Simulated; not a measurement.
`C[SiH]1SS1` + `FC[SiH3]` → `C[SiH2]CF` + `[SiH2]1SS1` at 700 K and 1 bar (formal exchange of groups at a C–Si bond).

Isolated molecules relaxed with PBE0-D4/def2-TZVP; ΔE leaves out vibrations. CBS: MP2 limit from def2 TZ/QZ plus the TZ coupled-cluster correction, frozen cores. This one scheme is used for every species. Each species was taken in one conformer, which may not be the lowest.

| species | CCSD(T)/CBS energy (Eh) | H − E (kJ/mol) | S (J/(mol·K)) |
| --- | --- | --- | --- |
| `C[SiH]1SS1` | -1125.13339 | 192.5 | 418.7 |
| `FC[SiH3]` | -429.90570 | 197.7 | 370.6 |
| `C[SiH2]CF` | -469.18360 | 292.7 | 438.2 |
| `[SiH2]1SS1` | -1085.85175 | 97.4 | 344.5 |

H − E and S are ideal-gas, rigid-rotor, harmonic terms from PBE0-D4/def2-TZVP, for one conformer and one mirror image of each species. 1 Eh = 2625.50 kJ/mol, R = 8.31446 J/(mol·K).

Task: By hand: ΔE, ΔH, ΔS and ΔG.

Result: ΔE = (-469.18360) + (-1085.85175) − (-1125.13339) − (-429.90570) = 0.00374 Eh = 9.8 kJ/mol. Δ(H − E) = 292.7 + 97.4 − 192.5 − 197.7 = -0.1, so ΔH = 9.7 kJ/mol. ΔS = 438.2 + 344.5 − 418.7 − 370.6 = -6.6 J/(mol·K). ΔG = 9.7 − 700 × (-6.6)/1000 = 14.3 kJ/mol.

Task: By hand: the equilibrium constant, and the temperature at which ΔG would vanish if ΔH and ΔS stayed fixed.

Result: log₁₀ K = −ΔG/(RT ln 10) = -1.1. ΔH and −TΔS have one sign here, so there is no such temperature.

TΔS isn't small against ΔH here. A doubt of 5 kJ/mol in ΔE shifts log₁₀ K by 0.4 here. Other conformers and mirror images would add mixing entropy, several J/(mol·K) or more a flexible species. These are equilibria of isolated gas molecules and say nothing of rates. Largest T1 diagnostic: 0.013 (customary marks: 0.02 for closed shells, 0.045 for open ones).

ΔS is within the doubt of such terms, so its sign, and with it that verdict, could turn.

Wall-clock times of runs on species here (5 to 11 atoms): PBE0-D4/def2-TZVP relaxation (4 runs), 8 to 26 s each; PBE0-D4/def2-TZVP vibrational analysis (4 runs), 19 s to 3.1 min each. They ran on 2 threads of Arm Neoverse V1 or Arm Neoverse V2. The hosts were shared, and the program was a development build.
